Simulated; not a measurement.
Values are calculated unless marked as measured or tabulated.
All-electron atom: Hg4+ in [Kr] 4d10 4f14 5s2 5p4 5d8 5f2 (not the ground configuration). Code: a radial shooting solver on a logarithmic mesh with Libxc functionals. Model: scalar-relativistic Kohn-Sham, r2SCAN, spin-unpolarised, spherical densities, finite nucleus; meta-GGA in the generalised Kohn-Sham scheme; Fermi nuclear charge, rms radius 5.4648 fm.

Local quantities along the radius. ELF = 1/(1 + alpha^2) is the electron localisation function; alpha = (tau - tau_W)/tau_unif compares the Pauli kinetic energy density with that of the uniform gas. tau is taken from the large components.

r (bohr)	ELF	alpha
0.001816	0.999	0.02818
0.002442	0.999	0.03355
0.003309	0.998	0.04275
0.004485	0.997	0.05908
0.006078	0.992	0.09055
0.008237	0.976	0.1576
0.01116	0.910	0.3151
0.01513	0.679	0.6872
0.0205	0.380	1.278
0.02757	0.367	1.314
0.03736	0.614	0.7927
0.05063	0.742	0.5892
0.06862	0.561	0.8848
0.093	0.348	1.369
0.126	0.602	0.8124
0.1708	0.691	0.6694
0.2315	0.313	1.481
0.3113	0.500	1.001
0.4218	0.717	0.6288
0.5717	0.466	1.071
0.7748	0.329	1.429
1.05	0.587	0.8391
1.423	0.452	1.102
1.929	0.116	2.759
2.614	0.023	6.539
3.514	0.012	9.131
4.763	0.003	18.96
6.455	0.000	85.90
8.748	0.000	1093

On this mesh the ELF has minima near r = 0.024, 0.093, 0.27, 0.67 bohr, which separate the shells, and maxima near 0.051 (0.74), 0.15 (0.71), 0.42 (0.72), 1.1 (0.59).

Timing: the calculation behind this took 0.18 s of wall time on one thread (processor not recorded).
